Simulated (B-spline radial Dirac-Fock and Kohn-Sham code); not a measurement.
# U: non-radiative channels of the 4p3/2 vacancy

System: the free uranium atom, [Rn] 5f4 7s2 (not the ground configuration).

Input of the calculation (task.json; shells as n, l, electrons):

```json
{"items": [{
  "Z": 92,
  "q": 0,
  "cfg": [[1, 0, 2], [2, 0, 2], [2, 1, 6], [3, 0, 2], [3, 1, 6], [3, 2, 10], [4, 0, 2], [4, 1, 6], [4, 2, 10], [4, 3, 14], [5, 0, 2], [5, 1, 6], [5, 2, 10], [5, 3, 4], [6, 0, 2], [6, 1, 6], [7, 0, 2]],
  "A": 238,
  "rrms": 5.8571,
  "do": ["binding", "quiet", "decay"],
  "holes": ["K", "L1", "L2", "L3", "M1", "M2", "M3", "M4", "M5", "N1", "N2", "N3", "N4", "N5", "N6", "N7"]
}]}
```

Run with: `python xray_run.py task.json out`

Level of theory: independent-particle rates on relativistic LDA orbitals of the hole state (multipoles up to L = 3, Coulomb Auger matrix elements, transition energies from Dirac-Fock); a B-spline atomic structure program. Kinetic energies are configuration averages from the vacuum level; the two-hole energies are estimated from single-hole states.

```
transition  kinetic energy (eV)  width (meV)  share (%)
   N3-N5O2                26.14         1240       12.8
   N3-N4O3                39.17          501        5.2
   N3-N5O3                81.88         1380       14.2
   N3-N4O5                149.5          273        2.8
   N3-N5O4                183.6         1190       12.2
   N3-N5O5                192.3         1430       14.7
   N3-N5P1                244.8          214        2.2
   N3-N7O1                321.3          200        2.1
   N3-N6O3                433.4          514        5.3
   N3-N7O3                444.1          626        6.4
```

Coster-Kronig rates are the weakest part of this model and often come out 1.5 to 2.5 times too large. The listed channels hold 78 % of the non-radiative rate. Summed by principal shells, of 9.71 eV in all: NNO 84.1 %, NNP 9.3 %, NOO 4.6 %, NNN 0.8 %, NOP 0.8 %, NNQ 0.4 %.
